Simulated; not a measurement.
Species: the antimony ion Sb24+. Configuration: [Ar] 3d9. Calculated with a radial shooting solver on a logarithmic mesh with Libxc functionals: Dirac Kohn-Sham, Wu-Cohen GGA, spin-unpolarised, spherical densities, point nucleus; open shells fill j = l - 1/2 first.

Normalised radial functions P(r) = r R(r) (large component), r in bohr:

| r | 2p3/2 |
|---|---|
| 0.002384 | 0.0194 |
| 0.003309 | 0.0361 |
| 0.00463 | 0.0676 |
| 0.006479 | 0.1249 |
| 0.008995 | 0.2233 |
| 0.01259 | 0.3950 |
| 0.01747 | 0.6663 |
| 0.02445 | 1.0855 |
| 0.03394 | 1.6395 |
| 0.0475 | 2.2869 |
| 0.06646 | 2.8182 |
| 0.09226 | 2.9367 |
| 0.1291 | 2.4431 |
| 0.1792 | 1.5158 |
| 0.2508 | 0.6164 |
| 0.3482 | 0.1491 |
| 0.4872 | 0.0164 |
| 0.6817 | 0.0006 |
| 0.9464 | 0.0000 |

2p3/2: eigenvalue -4852.3 eV, 0 radial nodes, <r> = 0.108 bohr, 90 % of the charge inside 0.176 bohr.

Time and hardware: the run behind this took 0.09 s of wall time on one thread (processor not recorded).
